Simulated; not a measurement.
All-electron atom: Ac52+ in [Kr] 4d1.

All-electron calculation, Dirac Kohn-Sham, LB94 model potential, spin-unpolarised, spherical densities, finite nucleus; open shells fill j = l - 1/2 first; Fermi nuclear charge, rms radius 5.6697 fm. Program: a radial shooting solver on a logarithmic mesh with Libxc functionals.

Energy parts (eV):
kinetic: 790241.38
electron-nucleus: -1551607.87
Hartree: 123934.61
(The LB94 potential has no energy functional, so no total or exchange-correlation energy is given.)

Orbitals (lengths in bohr, moments of r in powers of bohr; <r^-3> diverges for s and p1/2):
\begin{tabular}{lrrrr}
orbital & occ. & eigenvalue (eV) & <r^-3> & small-component weight \\ \hline
1s1/2 & 2 & -109876.6 & - & 1.18e-01 \\
2s1/2 & 2 & -22557.11 & - & 2.77e-02 \\
2p1/2 & 2 & -21865.14 & - & 2.79e-02 \\
2p3/2 & 4 & -18587.65 & 31570 & 2.39e-02 \\
3s1/2 & 2 & -7621.791 & - & 9.67e-03 \\
3p1/2 & 2 & -7308.813 & - & 9.64e-03 \\
3p3/2 & 4 & -6539.315 & 7975 & 8.52e-03 \\
3d3/2 & 4 & -6041.067 & 1419 & 8.37e-03 \\
3d5/2 & 6 & -5880.232 & 1113 & 8.09e-03 \\
4s1/2 & 2 & -3588.919 & - & 4.25e-03 \\
4p1/2 & 2 & -3451.047 & - & 4.20e-03 \\
4p3/2 & 4 & -3196.545 & 2721 & 3.81e-03 \\
4d3/2 & 1 & -2982.544 & 484.7 & 3.68e-03 \\
4d5/2 & 0 & -2929.156 & 374.8 & 3.58e-03 \\
\end{tabular}

The highest occupied level is 4d3/2 at -2982.5 eV. For comparison, the ionisation energy in NIST's Atomic Spectra Database is 2980 eV (theoretical). In exact Kohn-Sham theory the highest level is minus the ionisation energy, but local and semilocal functionals leave it too shallow, through self-interaction and a potential that decays too fast; potentials with the right tail come closer. The density falls to 0.001 e/bohr^3 at r = 0.85 bohr. Summed over all electrons, <r^2> = 1.502 bohr^2, which gives a Langevin (diamagnetic) susceptibility term of -1.19 x 10^-6 cm^3/mol. The electron density at the nucleus is 4.855e+06 e/bohr^3.

Beside tabulated values, note that spin-unpolarised runs miss the spin-polarisation part of the exchange energy of open shells.

Run time: the run behind this took 0.1 s of wall time on one thread (processor not recorded).
